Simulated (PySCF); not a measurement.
**Electron correlation in Po²⁺ (polonium, charge +2)**

[Xe] 4f14 5d10 6s2 6p2, high-spin 3P determinant. Calculation: PySCF 2.14, in cc-pVTZ-PP with ECP60MDF (5s4p3d1f, 39 functions); scalar relativity through the core potential. Frozen: 5s2 5p6 5d10; 4 electrons correlated.

MP2 pair energies summed by pair of shells (mhartree):

```tsv
pair	energy	share (%)
6s-6p	-23.63	62.4
6s-6s	-10.46	27.6
6p-6p	-3.79	10.0
```

Total MP2 correlation energy: -37.88 mhartree.

Same-spin part -6.70 and opposite-spin part -31.18 mhartree; SCS-MP2 scales them by 1/3 and 6/5 to -39.65 mhartree.

| level | correlation energy (mhartree) |
| --- | --- |
| CCSD | -47.62 |
| (T) | -0.78 |
| CCSD(T) | -48.40 |

Diagnostics: T1 = 0.0048, D1 = 0.0120, largest double amplitude 0.070.

Question: Is a single reference adequate?

Answer: Mostly. T1 lies below 0.03, but a double amplitude of this size points to a near-degeneracy that CCSD handles and MP2 describes poorly.

Spin-orbit coupling is strong in this species, so the high-spin LS determinant is a model state.

Of two timed runs behind this, the shorter took 0.01 s of wall time and the longer 0.32 s, on one thread of Arm Neoverse V1. The hosts were shared with other jobs, which can slow a run. Work shared with other runs, such as the integrals, isn't counted.
